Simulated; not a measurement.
Two isomers of CH6OSiZn: A = `O[SiH2][CH2][ZnH]`, B = `[SiH3]O[CH2][ZnH]`.

Calculated with an electronic-structure code (gas phase, PBE0-D4/def2-TZVP geometries, no zero-point term in ΔE). CBS: MP2 limit from def2 TZ/QZ plus the TZ coupled-cluster correction, frozen cores. DFT in def2-TZVPP. B3LYP here is the variant with VWN-RPA as its local correlation; programs differ in this. Scalar relativity is left out up to krypton. One conformer a species, not always the lowest.

Which is lower in electronic energy at CCSD(T)/CBS, and by how much? (An estimate is asked.)

The program gave: A, by 146.8 kJ/mol.

Give E(B) − E(A) in kJ/mol with MP2/def2-TZVPP, CCSD/def2-TZVPP, B3LYP-D4, PBE-D4, HF/def2-TZVPP, B2PLYP, PBE0-D4. (An estimate is asked.)

Computed: MP2/def2-TZVPP 151.4, CCSD/def2-TZVPP 141.9, B3LYP-D4 133.0, PBE-D4 138.9, HF/def2-TZVPP 129.9, B2PLYP 137.6, PBE0-D4 144.9. None reverses the order clearly.

Largest T1 diagnostic: 0.014.

In def2-TZVPP, CCSD(T) changes the Hartree–Fock value by +13.4 kJ/mol (the triples alone add +1.4 kJ/mol) and MP2 by +21.5 kJ/mol. From PBE to PBE0 (25 % exact exchange), in def2-TZVPP and without D4, E(B) − E(A) moves by +6.4 kJ/mol.

Wall-clock times of runs on species here (10 atoms): PBE-D4/def2-TZVPP single point (2 runs), 2.2 to 3.5 s each; PBE0-D4/def2-TZVP vibrational analysis, 2.2 min. They ran on 4 threads of Arm Neoverse V1 or Arm Neoverse V2 (where recorded). Some hosts were shared, and the program was a development build.
